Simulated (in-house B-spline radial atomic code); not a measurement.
A radial electron density 4πr²n(r) was computed for an atom or ion in its tabulated ground configuration with an all-electron radial atomic-structure program (B-spline basis); method: Dirac-Kohn-Sham LDA PW92, spherical fractional occupations. Columns: r (bohr), 4πr²n(r) (electrons per bohr), bar.

```
0.000194    5.064 #
0.000241     6.96 #
0.000299    9.435 ##
0.000371    12.66 ###
0.000461    16.86 ####
0.000572    22.21 #####
 0.00071    29.02 ######
0.000881    37.55 ########
 0.00109    47.92 ##########
 0.00136    60.99 #############
 0.00168    75.72 ################
 0.00209    93.06 ####################
 0.00259    111.6 ########################
 0.00322    130.9 ############################
   0.004    148.8 ################################
 0.00496    162.9 ###################################
 0.00616    171.2 #####################################
 0.00764    171.8 #####################################
 0.00948    165.3 ####################################
  0.0118    155.1 #################################
  0.0146    148.4 ################################
  0.0181    152.1 #################################
  0.0225    169.2 ####################################
  0.0279      192 #########################################
  0.0347    204.8 ############################################
   0.043    195.9 ##########################################
  0.0534    174.8 ######################################
  0.0663      169 ####################################
  0.0823    189.4 #########################################
   0.102    204.3 ############################################
   0.127    179.2 ######################################
   0.157    141.4 ##############################
   0.195    139.9 ##############################
   0.242    154.9 #################################
   0.301    128.9 ############################
   0.373    80.12 #################
   0.463    58.16 ############
   0.575    56.38 ############
   0.713    47.13 ##########
   0.885    32.55 #######
     1.1    21.16 #####
    1.36    12.53 ###
    1.69    5.559 #
     2.1    1.619 
    2.61   0.2744 
    3.24  0.02411 
    4.02 0.0009432 
    4.99 1.338e-05
```

(1) Which atom or ion is it?
A. Lr5+
B. Lr6+
C. No6+
D. Lr7+

## Answers

(1) B. The area under the curve, ∫4πr²n dr = ∫r·4πr²n d(ln r) on this logarithmic grid, is 97 electrons, which only this option has. The configuration is [Rn] 5f11.

Timing: the calculation behind this took 2.9 s of wall time on one thread (processor not recorded).
